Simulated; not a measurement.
The numbers below are computed, except where a source is named.
Problem. Cm70+, 26 electrons, occupied as [Ar] 3d7 4p1 (not the ground configuration). Code: a radial shooting solver on a logarithmic mesh with Libxc functionals. Model: scalar-relativistic Kohn-Sham, PBE, spin-polarised, spherical densities, point nucleus; open shells are filled with parallel spins first (spin-orbit coupling, left out, can overturn this in heavy ions). Some entries of the table are withheld. Estimate them.

orbital,occ.,eigenvalue (eV),<r> (bohr),<1/r> (bohr^-1)
1s up,1,-134118.6,0.01277,133.4
1s down,1,-134116.6,0.01277,133.4
2s up,1,-29551.65,0.05345,31.54
2s down,1,-29533.74,0.05343,31.55
2p up,3,-25063.12,0.05042,25.60
2p down,3,-25046.77,0.05039,25.62
3s up,1,-10922.57,0.1345,11.95
3s down,1,-10898.48,0.1346,11.94
3p up,3,-9662.483,0.1382,10.31
3p down,3,-9639.022,0.1383,10.29
3d up,5,-8740.949,0.1247,9.513
3d down,2,-8712.569,0.1248,9.505
4p up,1,(1),0.2723,5.354
4p down,0,(2),0.2724,5.353

Solution. 
(1) 4p up eigenvalue (eV): -5051.986
(2) 4p down eigenvalue (eV): -5034.423

Time and hardware: the calculation behind this took 0.17 s of wall time on one thread (processor not recorded).
